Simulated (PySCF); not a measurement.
# The third ionisation energy along the halogens

All values are computed (PySCF 2.14, energy differences of UHF-based or UKS calculations, no spin-orbit coupling). Values in eV. The last column holds reference values (NIST; (s) semi-empirical, (t) theoretical, else measured). Unmarked ones compare directly (S terms, centres of terms, or small fine structure); those marked * lie between the lowest fine-structure levels and include a spin-orbit shift.

```tsv
element	configurations	UHF	PBE	r2SCAN	SCS-MP2 (valence)	CCSD (valence)	CCSD(T) (valence)	reference
F (aug-cc-pwCVDZ, non-relativistic)	[He] 2s2 2p3 → [He] 2s2 2p2	62.155	62.813	63.103	62.318	62.282	62.281	62.708 (s) *
Cl (aug-cc-pwCVDZ, non-relativistic)	[Ne] 3s2 3p3 → [Ne] 3s2 3p2	38.959	39.581	39.809	39.271	39.357	39.363	39.8 ± 0.11 (s) *
Br (aug-cc-pwCVDZ-PP with ECP10MDF, ECP)	[Ar] 3d10 4s2 4p3 → [Ar] 3d10 4s2 4p2	34.621	34.999	35.368	34.885	34.971	34.977	34.871 ± 0.019 *
I (aug-cc-pwCVDZ-PP with ECP28MDF, ECP)	[Kr] 4d10 5s2 5p3 → [Kr] 4d10 5s2 5p2	29.813	30.249	30.522	30.026	30.100	30.105	29.57 ± 0.025 *
At (aug-cc-pwCVDZ-PP with ECP60MDF, ECP)	[Xe] 4f14 5d10 6s2 6p3 → [Xe] 4f14 5d10 6s2 6p2	28.194	28.594	28.837	28.371	n/a	n/a	26.58 ± 0.05 (s) *
```

For At a determinant mixes LS terms or the coupling is close to jj, so these rows are model values.

"Valence" correlates the outer s and p shells and, in groups 3 to 12 and the f block, the outer d or f shell, open or full, or the next shell where the ion has no valence electron left; the wider scheme adds the next inner shell.
